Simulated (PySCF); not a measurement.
**A series of related molecules**

Computed with TDDFT LC-wPBE/def2-SVPD circular dichroism and optical rotation, one conformer, gas phase (PySCF). Geometry: GFN2-xTB.

Each molecule in one low-energy conformer. The parent is CCO[C@@]1(C)C[C@@H]1O.

The molecule is flexible and this is one conformer; a measurement averages over conformers.

(1) How does the specific rotation at 589.3 nm (origin-invariant length gauge) change along this series?
- CCO[C@@]1(C)C[C@@H]1O (base)
- CCO[C@]1(C)C[C@@H]1O (diastereomer)

Answers

(1) 
| molecule | [α]589 (deg dm⁻¹ (g/mL)⁻¹) | S1 (eV) | R(S1), velocity form (10⁻⁴⁰ esu² cm²) |
| --- | --- | --- | --- |
| CCO[C@@]1(C)C[C@@H]1O | -41.1 | 7.49 | -22.9 |
| CCO[C@]1(C)C[C@@H]1O | +3.8 | 7.44 | -4.8 |

The specific rotation at 589.3 nm (origin-invariant length gauge) is lowest for CCO[C@@]1(C)C[C@@H]1O and highest for CCO[C@]1(C)C[C@@H]1O.

Cost: two timed runs behind this (inputs of 20 atoms) took 2.2 min of wall time each, on one thread of Intel Xeon Platinum 8259CL. The hosts were shared with other jobs, which can slow a run.
